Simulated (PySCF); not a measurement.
# Finite-field polarisability of Ne⁺ (neon, charge +1)

[He] 2s2 2p5, 2P determinant. Calculation: PySCF 2.14, in x2c-QZVPPall with one added diffuse shell each of s, p, d, f type (8s5p4d3f1g, 73 functions); scalar relativity by spin-free X2C-1e. Frozen: 1s2. Energy changes in a uniform field (μhartree):

| axis | F (au) | HF | MP2 | CCSD | CCSD(T) |
| --- | --- | --- | --- | --- | --- |
| x | 0.012 | -94.033 | -98.013 | -97.626 | -98.014 |
| x | 0.024 | -376.172 | -392.101 | -390.554 | -392.108 |
| y | 0.013 | -101.917 | -107.665 | -107.280 | -107.871 |
| y | 0.026 | -407.785 | -430.804 | -429.264 | -431.630 |

By symmetry the remaining axis equals y.

Task: Derive α along x at CCSD(T) from the two fields.

Result: With ΔE = −αF²/2 − γF⁴/24, α = −(16 ΔE(F) − ΔE(2F))/(6F²) = 1.361 bohr³.

Task: And the mean polarisability at each level?

Result: The components xx, yy, zz at CCSD(T) are 1.361, 1.276, 1.276, the third axis being equal by symmetry to one of the two computed. Means: HF 1.239, MP2 1.303, CCSD 1.298, CCSD(T) 1.305 bohr³.
